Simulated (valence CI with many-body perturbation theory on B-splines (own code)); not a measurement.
## Og104+: electric-dipole lines

Level of theory: configuration interaction combined with many-body perturbation theory (CI+MBPT): four valence electrons over a frozen Dirac-Fock core [Ne], radial functions for each j: 11 s, 11 p, 10 d, 8 f, 5 g, 2 h, with the one-electron correlation potential Σ1, the two-electron term Σ2, the three-electron term Σ3, Breit, model QED; selected CI, second order for the rest, scaled by the run's own slope (own B-spline code, finite nucleus).

No measured spectrum was set against this ion. As an estimate, large intervals hold to a few tenths of a per cent, small ones and those within an open d or f shell to about a per cent. Among the levels kept, up to 900 cm⁻¹ of a level comes from second order outside the variational space, and about a tenth of that is noise between levels of different J, which matters for small intervals. The start configuration was taken from a lighter ion of the sequence.

Lines 51 to 100 of 571 in falling wavelength, among levels below 13609 eV, chosen from the strongest by gf and those to the six lowest levels. Wavelengths and rates use the calculated energies. Electric multipoles are in the length gauge, E1 and E2 with the static RPA response of the core. Weak lines are less certain than strong ones. Lines between different terms over intervals too small for the method are left out, as are lines whose strength nearly cancels.

Levels are named by their leading jj configuration (3d3/2^4 stands for four electrons in 3d with j = 3/2), which in mixed levels can hold well under half, so a name can repeat and another be missing. Letters in brackets count levels of one name in rising energy.

```tsv
λ vac (nm)	Upper	Lower	A (s⁻¹)	S (a.u.)
1.147	(3s 3p1/2 3d3/2 3d5/2) J=4 [b]	(3s 3p1/2 3p3/2 3d3/2) J=3 [c]	7.56e+11	5.07e-03
1.144	(3s 3p1/2 3d5/2^2) J=3 [a]	(3s 3p1/2 3p3/2 3d5/2) J=2 [c]	9.40e+11	4.87e-03
1.143	(3s 3p1/2 3d5/2^2) J=2 [b]	(3s 3p1/2 3p3/2 3d5/2) J=2 [d]	8.97e+11	3.30e-03
1.143	(3s 3p1/2 3d5/2^2) J=4 [a]	(3s 3p1/2 3p3/2 3d5/2) J=3 [b]	5.99e+11	3.97e-03
1.142	(3s 3p1/2 3d5/2^2) J=5	(3s 3p1/2 3p3/2 3d5/2) J=4 [c]	2.25e+12	1.82e-02
1.141	(3s 3p1/2 3d5/2^2) J=1 [a]	(3s 3p1/2 3p3/2 3d5/2) J=2 [d]	1.46e+12	3.21e-03
1.139	(3s 3p1/2 3d5/2^2) J=4 [b]	(3s 3p1/2 3p3/2 3d5/2) J=3 [d]	4.30e+12	2.82e-02
1.138	(3s 3p1/2 3p3/2 3d5/2) J=2 [b]	(3s 3p1/2 3p3/2^2) J=2 [b]	1.57e+12	5.70e-03
1.137	(3p1/2^2 3d3/2 3d5/2) J=4	(3s 3p1/2 3d3/2^2) J=3	1.21e+12	7.89e-03
1.136	(3s 3p1/2 3d5/2^2) J=3 [b]	(3s 3p1/2 3p3/2 3d5/2) J=3 [d]	1.29e+12	6.55e-03
1.136	(3s 3p1/2 3d3/2 3d5/2) J=3 [b]	(3s 3p1/2 3p3/2 3d3/2) J=3 [b]	1.02e+12	5.16e-03
1.135	(3s 3p1/2 3d5/2^2) J=3 [b]	(3s 3p1/2 3p3/2 3d5/2) J=2 [c]	2.68e+12	1.35e-02
1.135	(3s 3p1/2 3d3/2 3d5/2) J=2 [c]	(3s 3p1/2 3p3/2 3d3/2) J=1 [b]	1.06e+12	3.84e-03
1.133	(3s^2 3d5/2^2) J=2	(3s^2 3p3/2 3d5/2) J=1	2.60e+12	9.34e-03
1.133	(3p1/2^2 3d5/2^2) J=2	(3p1/2^2 3p3/2 3d5/2) J=1	1.89e+12	6.77e-03
1.131	(3p1/2^2 3d5/2^2) J=4	(3p1/2^2 3p3/2 3d5/2) J=3	4.42e+12	2.84e-02
1.131	(3p1/2^2 3d3/2 3d5/2) J=3	(3s 3p1/2 3d3/2^2) J=2 [b]	1.25e+12	6.27e-03
1.131	(3s^2 3d5/2^2) J=4	(3s^2 3p3/2 3d5/2) J=3	6.95e+12	4.46e-02
1.130	(3s 3p1/2 3d3/2 3d5/2) J=4 [b]	(3s 3p1/2 3p3/2 3d3/2) J=3 [b]	2.86e+12	1.83e-02
1.130	(3s 3p1/2 3d3/2 3d5/2) J=4 [a]	(3s 3p1/2 3p3/2 3d3/2) J=4	4.87e+11	3.12e-03
1.127	(3s 3p1/2 3d5/2^2) J=2 [b]	(3s 3p1/2 3p3/2 3d5/2) J=3 [d]	1.10e+12	3.89e-03
1.126	(3s 3p1/2 3d5/2^2) J=2 [b]	(3s 3p1/2 3p3/2 3d5/2) J=1 [c]	1.27e+12	4.48e-03
1.124	(3s 3p1/2 3d5/2^2) J=4 [a]	(3s 3p1/2 3p3/2 3d5/2) J=3 [a]	5.66e+12	3.57e-02
1.124	(3s 3p1/2 3d5/2^2) J=1 [a]	(3s 3p1/2 3p3/2 3d5/2) J=1 [c]	2.01e+12	4.23e-03
1.123	(3s 3p1/2 3d3/2 3d5/2) J=2 [e]	(3s 3p1/2 3p3/2 3d3/2) J=1 [d]	2.44e+12	8.51e-03
1.123	(3s 3p1/2 3d3/2 3d5/2) J=1 [b]	(3s 3p1/2 3p3/2 3d3/2) J=1 [b]	2.74e+12	5.75e-03
1.121	(3s 3p1/2 3d5/2^2) J=2 [a]	(3s 3p1/2 3p3/2 3d5/2) J=1 [a]	1.49e+12	5.19e-03
1.121	(3s 3p1/2 3d5/2^2) J=5	(3s 3p1/2 3p3/2 3d5/2) J=4 [b]	3.93e+12	3.01e-02
1.120	(3s^2 3p3/2 3d5/2) J=2	(3s^2 3p3/2^2) J=2	3.22e+12	1.12e-02
1.120	(3s 3p1/2 3d3/2 3d5/2) J=3 [a]	(3s 3p1/2 3p3/2 3d3/2) J=3 [a]	7.46e+11	3.62e-03
1.120	(3s 3p1/2 3p3/2 3d5/2) J=1 [a]	(3s 3p1/2 3p3/2^2) J=0	1.54e+12	3.21e-03
1.120	(3s 3p1/2 3d3/2 3d5/2) J=3 [b]	(3s 3p1/2 3p3/2 3d3/2) J=2 [b]	2.24e+12	1.09e-02
1.119	(3s 3p1/2 3p3/2 3d5/2) J=0	(3s 3p1/2 3p3/2^2) J=1 [b]	4.50e+12	3.12e-03
1.118	(3s^2 3d3/2 3d5/2) J=3	(3s^2 3p3/2 3d3/2) J=2	4.27e+12	2.06e-02
1.117	(3s 3p1/2 3d3/2 3d5/2) J=2 [e]	(3s 3p1/2 3p3/2 3d3/2) J=2 [d]	9.31e+11	3.20e-03
1.117	(3s 3p1/2 3d3/2 3d5/2) J=3 [d]	(3s 3p1/2 3p3/2 3d3/2) J=2 [d]	3.15e+12	1.52e-02
1.115	(3s 3p1/2 3d3/2 3d5/2) J=2 [b]	(3p1/2^2 3p3/2^2) J=2	2.14e+12	7.32e-03
1.113	(3s^2 3p1/2 3d5/2) J=2	(3s^2 3p1/2 3p3/2) J=2	5.76e+11	1.96e-03
1.112	(3s 3p1/2^2 3d5/2) J=2	(3s 3p1/2^2 3p3/2) J=1	3.45e+12	1.17e-02
1.112	(3s 3p1/2 3p3/2 3d5/2) J=3 [b]	(3s 3p1/2 3p3/2^2) J=3	3.48e+12	1.65e-02
1.111	(3s 3p1/2 3p3/2 3d5/2) J=2 [a]	(3s 3p1/2 3p3/2^2) J=2 [a]	3.18e+12	1.07e-02
1.110	(3s^2 3d5/2^2) J=2	(3s^2 3p3/2 3d5/2) J=3	1.29e+12	4.35e-03
1.110	(3s 3p1/2 3d3/2 3d5/2) J=1 [c]	(3s 3p1/2 3p3/2 3d3/2) J=0 [b]	1.95e+12	3.94e-03
1.109	(3p1/2^2 3d3/2 3d5/2) J=2	(3p1/2^2 3p3/2 3d3/2) J=1	2.51e+12	8.45e-03
1.109	(3s 3p1/2 3d3/2 3d5/2) J=3 [c]	(3s 3p1/2 3p3/2 3d3/2) J=2 [c]	4.46e+12	2.10e-02
1.107	(3s 3p1/2 3d5/2^2) J=4 [b]	(3s 3p1/2 3p3/2 3d5/2) J=4 [c]	2.05e+12	1.23e-02
1.107	(3s^2 3p1/2 3d5/2) J=3	(3s^2 3p1/2 3p3/2) J=2	4.59e+12	2.15e-02
1.107	(3s 3p1/2 3d3/2 3d5/2) J=2 [a]	(3s 3p1/2 3p3/2 3d3/2) J=1 [a]	1.57e+12	5.27e-03
1.107	(3s 3p1/2 3d3/2 3d5/2) J=2 [c]	(3s 3p1/2 3p3/2 3d3/2) J=2 [b]	2.43e+12	8.13e-03
1.105	(3s 3p1/2 3d5/2^2) J=4 [b]	(3s 3p1/2 3p3/2 3d5/2) J=3 [c]	7.00e+11	4.20e-03
```

The calculation behind this took 2.1 min of wall time on one thread of Arm Neoverse V1. The host was shared with other jobs.
